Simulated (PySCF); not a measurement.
**Dipole moment and polarisability of (H2Ga-mu-NHMe)2**

Compound: (H2Ga-mu-NHMe)2, C2H12Ga2N2.
Cartesian coordinates in Å at the PBE0-D3(BJ)/def2-SVP level; atoms count from 1:
```xyz
18
C2H12Ga2N2 angstrom
Ga     1.0108    0.8764    0.8052
H      1.0201    1.5819    2.2112
H      2.1828    0.9117   -0.2426
N     -0.7316    1.2806   -0.1332
C     -0.6607    1.7308   -1.5228
Ga    -1.4373   -0.5820    0.2095
H     -1.5875   -1.3374   -1.1611
H     -2.5199   -0.5206    1.3491
N      0.3621   -1.0263    1.0136
C      1.1448   -2.0728    0.3557
H     -1.2677    1.9554    0.4123
H     -0.1447    2.7007   -1.6180
H     -1.6606    1.8267   -1.9778
H     -0.0977    0.9988   -2.1203
H      0.2595   -1.2526    2.0026
H      1.2662   -1.8290   -0.7097
H      0.6509   -3.0571    0.4143
H      2.1541   -2.1683    0.7894
```

Level: wB97X-D/def2-SVPD (PySCF), static field, nuclei fixed, core orbitals frozen in the response. The polarisability tensor in these axes (au):

```
x   101.05   1.39   1.69
y     1.39 100.23  -0.64
z     1.69  -0.64  96.83
```

Question: What are the eigenvalues, a third of the trace, and Δα (Δα² = ½Σ(αi − αj)² over the three pairs)?

Answer: Principal values 95.96, 99.86 and 102.29 au; mean 99.37 au = 14.73 Å³ = 16.38 × 10⁻⁴⁰ C²·m²/J; Δα = 5.53 au (6 % of the mean).

Question: What is the dipole moment, and where does it point?

Answer: (0.08, -0.07, -0.20) D, 0.23 D in size, pointing from the negative to the positive side. Measured along this direction, the outermost atoms are H2 at the negative end and H16 at the positive end.

Question: Find the Langevin capture rate constant for O2+ (31.990 u) meeting this molecule (201.951 u), k = 2.342 × 10⁻⁹ cm³/s × √(α in Å³ / reduced mass in u).

Answer: The reduced mass is 27.62 u, so k = 1.71 × 10⁻⁹ cm³/s.

Question: What depolarisation ratio follows for Rayleigh scattering of linearly polarised light, taking the static tensor?

Answer: ρ = 3Δα²/(45ᾱ² + 4Δα²) = 91.7/(444361 + 122.3) = 0.000206.

Question: Along which axes do the principal values lie, and how far do the nuclei extend along each?

Answer: Largest value along (0.84, 0.50, 0.20), where the nuclei span 4.49 Å; middle along (-0.40, 0.83, -0.40), 5.93 Å; least along (-0.37, 0.25, 0.90), 3.62 Å. The strongest response doesn't lie along the longest of the three spans.

Question: Give the eigenvalues of the traceless quadrupole moment Θ = ½Σq(3rr − r²1), origin at the centre of nuclear charge.

Answer: -12.85, -3.34, 16.20 D·Å. The values depend on the origin, since the dipole doesn't vanish. The electronic extent ⟨r²⟩ about the same centre is 1319 bohr², a root-mean-square distance of 1.92 Å for the 100 electrons.

Question: Form Σ f/ω² (atomic units) for the 15 lowest TDDFT singlets, given as eV and f, and set it beside the mean polarisability, which is this sum over all singlets: 6.47, 0.0000; 7.03, 0.0107; 7.15, 0.0004; 7.16, 0.0007; 7.40, 0.0072; 7.73, 0.0009; 7.81, 0.2889; 7.81, 0.0450; 7.83, 0.2926; 7.99, 0.2040; 8.00, 0.0127; 8.03, 0.1925; 8.05, 0.0076; 8.30, 0.0009; 8.38, 0.0386.

Answer: They add up to 13.09 au, 13.2 % of the 99.37 au; the largest single term is 3.53 au, from the state at 7.83 eV. Terms in order: 0.00, 0.16, 0.01, 0.01, 0.10, 0.01, 3.51, 0.55, 3.53, 2.37, 0.15, 2.21, 0.09, 0.01, 0.41 au. Higher excitations give the rest. The strengths listed sum to 1.103.

Geometry: PBE0-D3(BJ)/def2-SVP, one conformer, isolated molecule. The calculation is non-relativistic, for gallium too.

Run time: the TDDFT wB97X-D/def2-SVPD run behind this (18 atoms in its input) took 69 s (wall time) on one thread of AMD EPYC 9R45, with a peak memory of 1.4 GiB. The host was shared, so the time is rough.
